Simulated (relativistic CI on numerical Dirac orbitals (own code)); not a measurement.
**Electric-dipole lines of Ac¹⁰⁺**

Computed by Dirac-Coulomb-Breit CI, KLI orbitals optimised for each configuration, model QED, unscaled Slater integrals (own radial code, finite nucleus).

Configurations in the expansion (outside the closed core [Xe] 4f14): 5d¹⁰6s, 5d¹⁰6p, 5d¹⁰6d, 5d¹⁰5f, 5d⁹6s², 5d¹⁰6f, 5d⁹6s5f, 5d¹⁰6g, 5d¹⁰7s, 5d⁹6s6p, 5d¹⁰7p, 5d⁹6s5g, 5d¹⁰5g, 5d¹⁰7d, 5d¹⁰8s, 5d¹⁰8p, 5d⁹6s6d, 5d¹⁰8d, 5d⁹6s7s, 5d⁹6s7p. Double excitations out of closed p, d and f shells are left out; levels of such configurations are missing from the list, as are those of other unlisted configurations, and high levels can miss mixing partners.

| λ vac (nm) | Lower | Upper | A (s⁻¹) | E lower (cm⁻¹) | E upper (cm⁻¹) |
| --- | --- | --- | --- | --- | --- |
| 10.730 | 5d¹⁰6s ²S1/2 [1] | 5d⁹6s5f ²P°3/2 [108] | 3.17e+12 | 0 | 931945 |
| 10.754 | 5d¹⁰6s ²S1/2 [1] | 5d⁹6s5f ²P°1/2 [106] | 3.21e+12 | 0 | 929901 |
| 11.518 | 5d¹⁰6s ²S1/2 [1] | 5d¹⁰8p ²P°3/2 [82] | 1.37e+11 | 0 | 868191 |
| 16.501 | 5d¹⁰5f ²F°5/2 [4] | 5d¹⁰6g ²G7/2 [99] | 4.40e+10 | 301392 | 907407 |
| 16.606 | 5d¹⁰5f ²F°7/2 [5] | 5d¹⁰6g ²G9/2 [100] | 4.41e+10 | 305878 | 908080 |
| 21.395 | 5d⁹6s5f ⁴H°11/2 [39] | 5d⁹6s5g ⁴I13/2 [157] | 1.20e+11 | 704436 | 1171826 |
| 21.421 | 5d⁹6s5f ⁴H°9/2 [41] | 5d⁹6s5g ⁴I11/2 [159] | 1.00e+11 | 708362 | 1175202 |
| 21.428 | 5d⁹6s5f ⁴H°13/2 [37] | 5d⁹6s5g ⁴I15/2 [155] | 1.31e+11 | 702228 | 1168916 |
| 21.691 | 5d⁹6s5f ²H°11/2 [69] | 5d⁹6s5g ²I13/2 [181] | 1.25e+11 | 767140 | 1228156 |
| 21.722 | 5d⁹6s5f ²H°11/2 [47] | 5d⁹6s5g ²I13/2 [168] | 8.69e+10 | 720205 | 1180572 |
| 21.742 | 5d⁹6s5f ⁴F°9/2 [46] | 5d⁹6s5g ⁴G11/2 [161] | 8.20e+10 | 716571 | 1176508 |
| 21.862 | 5d⁹6s5f ²G°9/2 [49] | 5d⁹6s5g ²H11/2 [169] | 1.06e+11 | 723440 | 1180853 |
| 22.005 | 5d⁹6s5f ²G°9/2 [75] | 5d⁹6s5g ²H11/2 [189] | 1.10e+11 | 779959 | 1234392 |
| 22.107 | 5d⁹6s5f ⁴G°11/2 [50] | 5d⁹6s5g ⁴H13/2 [162] | 7.69e+10 | 724379 | 1176732 |
| 22.259 | 5d⁹6s5f ²G°9/2 [58] | 5d⁹6s5g ²H11/2 [175] | 9.69e+10 | 737497 | 1186758 |
| 22.628 | 5d¹⁰5f ²F°5/2 [4] | 5d¹⁰5g ²G7/2 [62] | 1.09e+11 | 301392 | 743321 |
| 22.884 | 5d¹⁰5f ²F°7/2 [5] | 5d¹⁰5g ²G9/2 [61] | 1.13e+11 | 305878 | 742865 |
| 30.379 | 5d⁹6s6p ⁴P°5/2 [10] | 5d⁹6s6d ⁴G7/2 [85] | 2.37e+10 | 548429 | 877601 |
| 30.506 | 5d⁹6s6p ⁴P°5/2 [10] | 5d⁹6s6d ⁴D5/2 [83] | 3.46e+10 | 548429 | 876229 |
| 30.864 | 5d⁹6s6p ⁴F°3/2 [15] | 5d⁹6s6d ⁴G5/2 [103] | 4.61e+10 | 601469 | 925468 |
| 31.349 | 5d⁹6s6p ²F°5/2 [13] | 5d⁹6s6d ⁴D7/2 [88] | 3.04e+10 | 563916 | 882907 |
| 31.460 | 5d⁹6s6p ⁴P°5/2 [10] | 5d⁹6s6d ⁴S3/2 [81] | 4.24e+10 | 548429 | 866295 |
| 31.697 | 5d⁹6s6p ²F°5/2 [16] | 5d⁹6s6d ⁴G7/2 [110] | 4.30e+10 | 617100 | 932583 |
| 31.913 | 5d⁹6s6p ⁴F°7/2 [12] | 5d⁹6s6d ⁴G9/2 [84] | 4.67e+10 | 563464 | 876818 |
| 32.949 | 5d¹⁰6p ²P°1/2 [2] | 5d¹⁰6d ²D3/2 [7] | 4.34e+10 | 148063 | 451559 |
| 38.256 | 5d⁹6s² ²D5/2 [6] | 5d⁹6s6p ²D°5/2 [30] | 4.14e+10 | 426214 | 687609 |
| 38.516 | 5d⁹6s² ²D3/2 [9] | 5d⁹6s6p ²D°3/2 [59] | 3.37e+10 | 478793 | 738424 |
| 39.447 | 5d⁹6s² ²D3/2 [9] | 5d⁹6s6p ²F°5/2 [54] | 3.42e+10 | 478793 | 732296 |
| 39.661 | 5d⁹6s² ²D5/2 [6] | 5d⁹6s6p ²F°7/2 [27] | 3.72e+10 | 426214 | 678353 |
| 39.718 | 5d⁹6s² ²D5/2 [6] | 5d⁹6s6p ²P°3/2 [26] | 3.61e+10 | 426214 | 677987 |
| 39.724 | 5d⁹6s6p ⁴F°9/2 [20] | 5d⁹6s6d ⁴G11/2 [89] | 3.65e+10 | 632902 | 884641 |
| 39.770 | 5d¹⁰6d ²D3/2 [7] | 5d¹⁰6f ²F°5/2 [38] | 3.98e+10 | 451559 | 703002 |
| 39.912 | 5d⁹6s6p ²F°7/2 [33] | 5d⁹6s6d ²G9/2 [115] | 3.43e+10 | 693440 | 943991 |
| 40.066 | 5d⁹6s6p ²D°5/2 [21] | 5d⁹6s6d ²F7/2 [93] | 2.33e+10 | 644719 | 894308 |
| 40.129 | 5d⁹6s6p ⁴D°7/2 [23] | 5d⁹6s6d ⁴F9/2 [94] | 2.55e+10 | 645306 | 894505 |
| 41.709 | 5d¹⁰6d ²D5/2 [8] | 5d¹⁰6f ²F°7/2 [40] | 3.98e+10 | 465955 | 705712 |
| 42.621 | 5d¹⁰6p ²P°3/2 [3] | 5d¹⁰6d ²D5/2 [8] | 2.97e+10 | 231329 | 465955 |
| 43.229 | 5d¹⁰6s ²S1/2 [1] | 5d¹⁰6p ²P°3/2 [3] | 1.35e+10 | 0 | 231329 |
| 45.034 | 5d⁹6s6p ²F°7/2 [27] | 5d⁹6s6d ²G9/2 [96] | 1.99e+10 | 678353 | 900409 |
| 49.415 | 5d¹⁰6f ²F°7/2 [40] | 5d¹⁰6g ²G9/2 [100] | 1.56e+10 | 705712 | 908080 |
| 51.359 | 5d¹⁰6d ²D5/2 [8] | 5d¹⁰7p ²P°3/2 [25] | 1.26e+10 | 465955 | 660663 |
| 62.470 | 5d¹⁰5f ²F°7/2 [5] | 5d¹⁰6d ²D5/2 [8] | 4.18e+09 | 305878 | 465955 |
| 71.704 | 5d¹⁰7p ²P°1/2 [19] | 5d¹⁰7d ²D3/2 [67] | 1.03e+10 | 626671 | 766133 |
| 89.499 | 5d¹⁰7p ²P°3/2 [25] | 5d¹⁰7d ²D5/2 [72] | 7.93e+09 | 660663 | 772396 |
| 100.36 | 5d¹⁰7s ²S1/2 [11] | 5d¹⁰7p ²P°3/2 [25] | 3.93e+09 | 561022 | 660663 |

Terms are leading LS components. Brackets give the number of a level in order of energy, since labels repeat. The list gives strong lines, with weight on those to low levels, without lines whose two gauges differ by over a factor of 2.5. Levels whose partners in the same complex of configurations lie outside the list can be far off, and so can their lines. Rates are taken at the computed energies, electric ones in the length gauge.

At this charge transitions that keep the count of f electrons are usually good to a few per cent. Levels and lines within the n = 5 or 6 shells can be off by up to 10 % or somewhat more, and those that change n by about 2 %, since core polarisation is missing. Levels that differ in their count of f electrons can be misplaced by several ten thousand cm⁻¹, since the correlation energy of f electrons is missing or only estimated; rates across such gaps can be off by orders of magnitude.

LS names give the leading component of a level, which can be under half, so a name can repeat, a term be missing and a line seem to break the LS rules.

The calculation behind this needed 1.5 s on one thread of Intel Xeon 6975P-C (Granite Rapids). The host was shared with other jobs, which can slow a run.
